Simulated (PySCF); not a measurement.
Input for PySCF:
```python
from pyscf import gto, scf, mcscf, mp
import numpy

mol = gto.M(
    atom='''
C     1.68399275   -0.75627949    0.18662392
Si   -0.01381638    0.00313002   -0.00052873
C    -1.71508915   -0.72275243    0.29665424
O     0.12122389    1.49745351   -0.49249098
H     1.86753765   -1.08765356    1.20863016
H     1.80838456   -1.62955485   -0.45361907
H     2.45673801   -0.03061478   -0.07744533
H    -2.32074442   -0.70398800   -0.61195803
H    -2.26136387   -0.16000297    1.05668296
H    -1.67002799   -1.75793249    0.63252440
H    -0.47030742    2.22048985   -0.70715399
''',
    basis='sto-3g',
    charge=1,
    verbose=4,
)

mf = scf.RHF(mol)
mf.kernel()
mc = mcscf.CASSCF(mf, 3, 2)
mc.fix_spin_(ss=0.0)
noons, natorbs = mcscf.addons.make_natural_orbitals(mp.MP2(mf).run())
mc.kernel(natorbs)
occ = numpy.linalg.eigvalsh(mc.fcisolver.make_rdm1(mc.ci, mc.ncas, mc.nelecas))[::-1]
ss = mc.fcisolver.spin_square(mc.ci, mc.ncas, mc.nelecas)[0]
print('natural occupations', occ.round(4), ' <S^2>', round(ss, 4))
```

Q: What does this run give for the SCF-reference HOMO-LUMO gap, natural occupations of the active orbitals, nuclear repulsion energy, SCF-reference Mulliken (on the basis functions themselves) charges in atom order, total energy, number of basis functions?

A: 
The SCF-reference HOMO-LUMO gap is 15.51 eV and the natural occupations of the active orbitals comes out as 1.97, 0.02, 0.00. The nuclear repulsion energy is 168.9702 Eh and the SCF-reference Mulliken (on the basis functions themselves) charges in atom order is C1 -0.36, Si2 1.20, C3 -0.37, O4 -0.47, H5 0.12, H6 0.12, H7 0.12, H8 0.12, H9 0.12, H10 0.12, H11 0.30. The total energy is -438.201803 Ha. The number of basis functions is 31.
